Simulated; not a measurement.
CH9NOSi2, SMILES `CN([SiH3])[SiH2]O` from Hartree–Fock to CCSD(T)

```xyz
14

C     0.290    0.993   -1.177
N     0.069   -0.117   -0.254
Si    1.398   -1.206   -0.045
Si   -1.368   -0.160    0.687
O    -1.336    0.700    2.092
H     0.962    1.754   -0.762
H     0.727    0.640   -2.118
H    -0.657    1.480   -1.426
H     0.990   -2.268    0.906
H     2.604   -0.504    0.481
H     1.775   -1.799   -1.358
H    -1.602   -1.553    1.117
H    -2.446    0.385   -0.184
H    -1.407    1.654    2.041
```

Charge 0, multiplicity 1. The structure was optimised at the PBE0-D4/def2-TZVP level. It is one conformer, not always the lowest. Frozen core, restricted reference, the Gaussian-basis code of the program. CBS rows extrapolate triple and quadruple zeta; past MP2 they add the triple-zeta difference.

| basis | HF (Eh) | MP2 corr. | CCSD corr. | (T) | CCSD(T) total |
| --- | --- | --- | --- | --- | --- |
| def2-TZVPP | -750.47399 | -0.88169 | -0.93554 | -0.03398 | -751.44351 |
| def2-QZVPP | -750.50146 | -0.94619 | – | – | – |
| CBS(def2) | -750.50524 | -0.99396 | -1.04781 | as TZ | -751.58703 |

Wall-clock times of runs on this molecule (14 atoms): PBE0-D4/def2-TZVPP single point, 4.1 s; CCSD(T)/def2-TZVPP single point, 6.5 s; MP2/def2-QZVPP single point, 9 s; PBE0-D4/def2-TZVP relaxation, 60 s. They ran on one NVIDIA H100 GPU, with 2 threads of AMD EPYC 7R13. The hosts and some GPUs were shared with other jobs. The program was a development build.
